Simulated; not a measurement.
Ideal-gas functions of GaH6NSi, SMILES `N[SiH2][GaH2]` at 600 K and 1 bar, from a frequency run at PBE0-D4/def2-TZVP.

Molar mass 117.86 g/mol, point group C1 (symmetry number 1), electronic degeneracy 1, moments of inertia 33.758, 223.786, 250.871 u Å². Harmonic wavenumbers (cm⁻¹, unscaled): 99, 126, 206, 319, 349, 395, 425, 588, 708, 745, 771, 849, 917, 965, 1585, 1932, 1949, 2126, 2193, 3596, 3690.

Use S(trans) = R[1.5 ln M + 2.5 ln T − 1.1517]; rotational temperatures θ = 24.2544 K / I; S(rot) = R[ln(√π/σ · √(T³/θAθBθC)) + 1.5]; for each mode x = 1.438777 ν̃/T, S = R[x/(eˣ − 1) − ln(1 − e⁻ˣ)] and H = RT x/(eˣ − 1); 1 cm⁻¹ = 0.0119627 kJ/mol; R = 8.31446 J/(mol·K).

Q: By hand: the entropy, in J/(mol·K).

A: Translation 182.9. Rotation: θ = 0.7185, 0.1084, 0.0967 K, giving 117.3. Vibration, mode by mode: 20.29, 18.30, 14.26, 10.74, 10.03, 9.07, 8.51, 6.11, 4.85, 4.51, 4.30, 3.71, 3.26, 2.98, 0.91, 0.46, 0.44, 0.31, 0.27, 0.01, 0.01, in all 123.3. Electronic 0.0. Sum 423.5 J/(mol·K).

Q: By hand: H − E and G − E in kJ/mol, counted from the electronic energy.

A: Zero-point energy ½ × 24533 × 0.0119627 = 146.7; thermal vibration 38.0; translation, rotation and pV give 4 RT = 20.0. H − E = 204.7 kJ/mol, and G − E = 204.7 − 600 × 423.5/1000 = -49.4 kJ/mol.

Vibration gives 29 % of the entropy, 38.6 J/(mol·K) of it from the modes under 150 cm⁻¹: soft modes count most, and the harmonic formula is weakest for them. The sum counts one conformer and one mirror image; others add a mixing term.

Wall-clock times of runs on this molecule (9 atoms): PBE0-D4/def2-TZVP relaxation, 54 s; PBE0-D4/def2-TZVP vibrational analysis, 1.8 min. They ran on 2 threads of Arm Neoverse V2. The hosts were shared with other jobs. The program was a development build.
